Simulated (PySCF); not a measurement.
One of the candidates below gave these computed data.

All candidates are C4H7FO2S.

| technique | computed result |
| --- | --- |
| NMR, other nuclei | isotropic shieldings of nuclei other than C and H, by class: 65 (1 O), 254 (1 O), 327 (1 F), 42 (1 S) ppm [GIAO PBE0/pcSseg-1] |
| Dipole | 1.05 D [B3LYP/def2-SVPD] |
| 1H NMR | chemical shifts (computed TMS as zero) by class: 5.93 (1 H), 4.30 (3 H), 3.80 (3 H) ppm [GIAO PBE0/pcSseg-1] |
| UV, strongest line | among the 8 lowest singlet transitions: S2 at 5.42 eV (229 nm, f = 0.090) [TDDFT B3LYP/def2-SVPD] |
| Polarisability | 81.8 au [B3LYP/def2-SVPD] |
| UV, first state | lowest singlet excitation: 3.28 eV (378 nm, f = 0.000) [TDDFT B3LYP/def2-SVPD] |
| Rotational structure | rotational constants A, B, C: 2.669, 1.097, 0.946 GHz [GFN2-xTB] |
| Triplet | lowest triplet excitation (Tamm–Dancoff): 2.89 eV [TDA B3LYP/def2-SVPD] |
| 13C NMR | chemical shifts (computed TMS as zero) by class: 222.6 (1 C), 118.1 (1 C), 60.7 (1 C), 59.2 (1 C) ppm [GIAO PBE0/pcSseg-1] |

Gas-phase values; electronic properties from PySCF, density fitting. Levels stand in brackets. Isolated species at its GFN2-xTB geometry (one conformer only). Each NMR value is the plain mean over a class of atoms that symmetry, rotation or inversion makes alike.

Question: Which candidate is it?
A. `CO[C@@H]1[C@@H](F)C[S@@]1=O`
B. `C[C@@H]1CS(=O)(=O)[C@H]1F`
C. `O=S1(=O)CCC[C@@H]1F`
D. `COC(=S)[C@H](F)OC`
E. `C[C@@H]1CS(=O)(=O)[C@@H]1F`

Answer: D. It is `COC(=S)[C@H](F)OC`. Numbering: `[CH3:1][O:2][C:3](=[S:4])[C@H:5]([F:6])[O:7][CH3:8]`. Its formula, C4H7FO2S, gives 1 degree of unsaturation: 0 rings and 1 π bond in the structure found. 4 carbons fall into 4 classes; from least to most shielded: thiocarbonyl carbon [C3] (222.6 ppm), sp3 C–F carbon [C5] (118.1 ppm), methoxy carbon [C1] (60.7 ppm), methoxy carbon [C8] (59.2 ppm). Hydrogen classes from least to most shielded: 1 H on an sp3 C–F carbon, C5 (5.93 ppm), 3 H on a methoxy carbon, C1 (4.30 ppm), 3 H on a methoxy carbon, C8 (3.80 ppm, a mean of values up to 0.7 ppm apart in this geometry). The other shieldings belong to: 65 ppm, oxygen bonded to 2 C [O2]; 254 ppm, ether oxygen [O7]; 327 ppm, alkyl fluorine [F6]; 42 ppm, thiocarbonyl sulfur [S4]. S1 is mainly HOMO→LUMO (weight 1.00); the largest Löwdin shares of the orbital it empties are 0.74 on the thiocarbonyl sulfur and 0.11 on the thiocarbonyl carbon, of the orbital it fills 0.36 on the thiocarbonyl carbon, 0.36 on the thiocarbonyl sulfur and 0.15 on the oxygen bonded to 2 C. The optimised geometry has point group C1 and is an asymmetric top.

The others, at the same levels:
- `O=S1(=O)CCC[C@@H]1F` fails: its computed 13C shifts are 104.8 (1 C), 58.0 (1 C), 33.3 (1 C), 22.8 (1 C) ppm, 1H shifts are 5.01 (1 H), 3.01 (1 H), 2.64 (1 H), 2.38 (1 H), 2.29 (1 H), 2.09 (1 H), 1.89 (1 H) ppm and rotational constant A is 2.437 GHz (against 2.669 GHz).
- `C[C@@H]1CS(=O)(=O)[C@@H]1F` fails: its computed lowest singlet excitation is 6.96 eV (178 nm, f = 0.009) (against 3.28 eV), lowest triplet excitation (Tamm–Dancoff) is 6.64 eV (against 2.89 eV) and strongest line among the 8 lowest singlet transitions is S6 at 8.03 eV (154 nm, f = 0.058) (against S2 at 5.42 eV).
- `CO[C@@H]1[C@@H](F)C[S@@]1=O` fails: its computed lowest singlet excitation is 5.06 eV (245 nm, f = 0.015) (against 3.28 eV), lowest triplet excitation (Tamm–Dancoff) is 4.36 eV (against 2.89 eV) and strongest line among the 8 lowest singlet transitions is S7 at 6.55 eV (189 nm, f = 0.052) (against S2 at 5.42 eV).
- `C[C@@H]1CS(=O)(=O)[C@H]1F` fails: its computed lowest singlet excitation is 7.08 eV (175 nm, f = 0.009) (against 3.28 eV), lowest triplet excitation (Tamm–Dancoff) is 6.60 eV (against 2.89 eV) and strongest line among the 8 lowest singlet transitions is S2 at 7.48 eV (166 nm, f = 0.030) (against S2 at 5.42 eV).

Each candidate is one conformer, not necessarily the lowest. Dipoles, sizes and rotational constants follow the conformer. The torsions of the flexible species, by atom-mapped SMILES:
- `[CH3:1][O:2][C:3](=[S:4])[C@H:5]([F:6])[O:7][CH3:8]`: C1–O2–C3–S4 0°, O2–C3–C5–F6 46°, C3–C5–O7–C8 -171°
- `[CH3:1][O:2][C@@H:3]1[C@@H:4]([F:5])[CH2:6][S@@:7]1=[O:8]`: C1–O2–C3–C4 176°

The conformers of `O=S1(=O)CCC[C@@H]1F` aren't listed.

Timing: 7 timed runs behind this (inputs of 15 atoms) needed 22 to 89 s of wall time each (median 81 s), on one thread of Arm Neoverse N1 or Intel Xeon at 2.7 GHz (where recorded). Among them: PBE0/pcSseg-1 NMR shielding (2 runs), 22 to 86 s each; TDDFT B3LYP/def2-SVPD (4 runs), 50 to 89 s each. Each time covers all that its run computed. Some hosts were shared with other jobs, which can slow a run.
